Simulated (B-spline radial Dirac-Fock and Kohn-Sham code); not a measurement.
Relativistic shifts of the levels of Md¹³⁺

System: mendelevium as Md¹³⁺, configuration [Xe] 4f14 5d10 5f6 6s2 6p2.

Both columns are ΔSCF binding energies of the configuration average from a radial B-spline solver: non-relativistic Hartree-Fock with a point nucleus, and Dirac-Fock with a finite nucleus and the Coulomb interaction alone, averaged over the two j levels with weights 2j+1.

| shell | Hartree-Fock (eV) | Dirac-Fock (eV) | shift (eV) | shift (%) |
| --- | --- | --- | --- | --- |
| 1s | 122865.8 | 146814.0 | +23948.23 | +19.49 |
| 2s | 22078.2 | 28813.5 | +6735.24 | +30.51 |
| 2p | 21408.0 | 23752.7 | +2344.71 | +10.95 |
| 3s | 5985.9 | 7746.1 | +1760.28 | +29.41 |
| 3p | 5652.4 | 6332.9 | +680.57 | +12.04 |
| 3d | 5035.9 | 5004.2 | -31.72 | -0.63 |
| 4s | 1803.0 | 2302.5 | +499.49 | +27.70 |
| 4p | 1642.6 | 1829.6 | +186.99 | +11.38 |
| 4d | 1344.6 | 1332.4 | -12.24 | -0.91 |
| 4f | 927.0 | 870.1 | -56.84 | -6.13 |
| 5s | 598.9 | 733.9 | +135.01 | +22.54 |
| 5p | 529.4 | 575.3 | +45.87 | +8.66 |
| 5d | 404.2 | 397.6 | -6.59 | -1.63 |
| 5f | 255.0 | 241.7 | -13.26 | -5.20 |
| 6s | 243.9 | 281.9 | +37.94 | +15.56 |
| 6p | 220.6 | 232.9 | +12.28 | +5.57 |

Relativity binds 1s, 2s, 2p, 3s, 3p, 4s, 4p, 5s, 5p, 6s, 6p more strongly, among those listed most of all 2s in relative terms, and 3d, 4d, 4f, 5d, 5f more weakly, because the contracted s and p shells screen the nucleus better.

Values without a named source are computed, but for edge energies of neutral atoms, which are taken from tables.
